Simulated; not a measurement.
Born–Oppenheimer molecular dynamics of AsGeH₇ (9 atoms, charge 0, multiplicity 1). It starts at the highest image of a converged band. Of that band: The profile has 2 maxima (images 7, 9) with wells between them (image 8): this band takes more than one step, which may be the mechanism or a detour left from its start path. Neighbouring images differ by up to 2.5 eV, so the band resolves the path poorly. A vibrational analysis at the climbing image gives one clearly imaginary mode, 1198i cm⁻¹: a first-order saddle point.

The calculation used RKS PBE0-D4/def2-SVP.

| Quantity | Value |
| --- | --- |
| ensemble | NVE (velocity Verlet) |
| time step | 0.5 fs |
| steps asked | 200 |
| starting velocities drawn for | 100 K |
| seed | 11510 |

Frames 1 fs apart, positions in Å.

Velocities at 20.0 fs (Å/ps):

```
Ge -2.70 1.63 -0.88
H 3.98 -64.85 -32.77
H -2.61 53.27 13.38
H 16.91 7.86 3.22
H 23.47 -31.06 -5.73
H 71.51 -69.52 49.09
As 1.21 0.53 0.57
H -37.33 -59.22 2.28
H 28.74 6.29 -8.13
```

```xyz
9
Properties=species:S:1:pos:R:3 time_fs=20.0 energy_less_start_eV=-1.445 T=1694
Ge -0.877 0.936 -0.263
H -0.877 -0.617 -0.367
H -2.022 1.249 -1.318
H -1.375 1.494 1.066
H 0.342 1.679 -0.756
H 0.622 -2.149 1.009
As 1.237 -0.689 0.713
H 2.448 -1.549 1.129
H 1.591 -0.829 -0.727
9
Properties=species:S:1:pos:R:3 time_fs=21.0 energy_less_start_eV=-1.196 T=1421
Ge -0.880 0.938 -0.264
H -0.874 -0.678 -0.400
H -2.023 1.303 -1.303
H -1.358 1.501 1.071
H 0.367 1.648 -0.762
H 0.692 -2.212 1.054
As 1.239 -0.689 0.713
H 2.414 -1.604 1.131
H 1.619 -0.824 -0.738
9
Properties=species:S:1:pos:R:3 time_fs=22.0 energy_less_start_eV=-0.916 T=1112
Ge -0.883 0.939 -0.265
H -0.871 -0.728 -0.431
H -2.021 1.357 -1.285
H -1.339 1.507 1.077
H 0.396 1.617 -0.769
H 0.759 -2.258 1.090
As 1.240 -0.689 0.714
H 2.387 -1.652 1.135
H 1.646 -0.824 -0.751
9
Properties=species:S:1:pos:R:3 time_fs=23.0 energy_less_start_eV=-0.677 T=849
Ge -0.886 0.941 -0.266
H -0.871 -0.759 -0.462
H -2.016 1.410 -1.264
H -1.319 1.510 1.087
H 0.425 1.585 -0.775
H 0.820 -2.288 1.116
As 1.242 -0.689 0.715
H 2.369 -1.689 1.141
H 1.670 -0.827 -0.764
9
Properties=species:S:1:pos:R:3 time_fs=24.0 energy_less_start_eV=-0.531 T=688
Ge -0.890 0.942 -0.268
H -0.873 -0.771 -0.490
H -2.008 1.463 -1.241
H -1.298 1.511 1.098
H 0.453 1.551 -0.781
H 0.874 -2.299 1.131
As 1.243 -0.690 0.717
H 2.360 -1.715 1.147
H 1.689 -0.833 -0.774
9
Properties=species:S:1:pos:R:3 time_fs=25.0 energy_less_start_eV=-0.502 T=657
Ge -0.893 0.943 -0.270
H -0.879 -0.760 -0.516
H -1.998 1.515 -1.217
H -1.275 1.509 1.111
H 0.478 1.515 -0.785
H 0.919 -2.293 1.135
As 1.245 -0.692 0.718
H 2.360 -1.728 1.155
H 1.704 -0.844 -0.778
9
Properties=species:S:1:pos:R:3 time_fs=26.0 energy_less_start_eV=-0.591 T=754
Ge -0.897 0.944 -0.271
H -0.888 -0.728 -0.538
H -1.986 1.566 -1.193
H -1.250 1.503 1.124
H 0.499 1.478 -0.787
H 0.956 -2.272 1.128
As 1.248 -0.693 0.720
H 2.369 -1.728 1.164
H 1.714 -0.857 -0.776
9
Properties=species:S:1:pos:R:3 time_fs=27.0 energy_less_start_eV=-0.765 T=945
Ge -0.901 0.946 -0.273
H -0.901 -0.677 -0.557
H -1.974 1.615 -1.168
H -1.223 1.493 1.138
H 0.513 1.439 -0.787
H 0.981 -2.239 1.110
As 1.250 -0.696 0.721
H 2.387 -1.716 1.174
H 1.719 -0.874 -0.765
9
Properties=species:S:1:pos:R:3 time_fs=28.0 energy_less_start_eV=-0.965 T=1165
Ge -0.905 0.947 -0.276
H -0.917 -0.611 -0.573
H -1.962 1.664 -1.145
H -1.194 1.480 1.151
H 0.521 1.399 -0.784
H 0.995 -2.198 1.083
As 1.253 -0.698 0.723
H 2.412 -1.689 1.186
H 1.718 -0.894 -0.749
9
Properties=species:S:1:pos:R:3 time_fs=29.0 energy_less_start_eV=-1.117 T=1331
Ge -0.908 0.948 -0.278
H -0.938 -0.537 -0.587
H -1.950 1.712 -1.124
H -1.164 1.462 1.163
H 0.523 1.360 -0.780
H 0.996 -2.154 1.048
As 1.256 -0.701 0.725
H 2.445 -1.649 1.198
H 1.714 -0.916 -0.727
9
Properties=species:S:1:pos:R:3 time_fs=30.0 energy_less_start_eV=-1.174 T=1395
Ge -0.912 0.949 -0.280
H -0.963 -0.466 -0.599
H -1.939 1.759 -1.104
H -1.132 1.439 1.173
H 0.520 1.323 -0.774
H 0.982 -2.115 1.007
As 1.259 -0.704 0.727
H 2.483 -1.596 1.211
H 1.707 -0.941 -0.703
9
Properties=species:S:1:pos:R:3 time_fs=31.0 energy_less_start_eV=-1.183 T=1408
Ge -0.916 0.951 -0.282
H -0.994 -0.412 -0.614
H -1.928 1.804 -1.085
H -1.099 1.413 1.182
H 0.512 1.289 -0.768
H 0.953 -2.089 0.964
As 1.263 -0.707 0.729
H 2.525 -1.530 1.224
H 1.698 -0.967 -0.680
```

Of the whole run (100 fs, mean temperature of the second half 1744 K): The conserved energy stayed within 0.46 meV per atom of its start (net change -0.2 meV per atom), so the integration is sound. The system heated up, since it started high on the potential surface and ran downhill. A run of 0.1 ps of so small a system gives no equilibrium averages. The orbitals stay closed-shell, which can raise the energy where a bond breaks towards radicals; this wasn't checked here.

Time of the run: 8 min on 2 threads of Arm Neoverse V1, with other jobs on the host, peak memory 0.22 GiB.
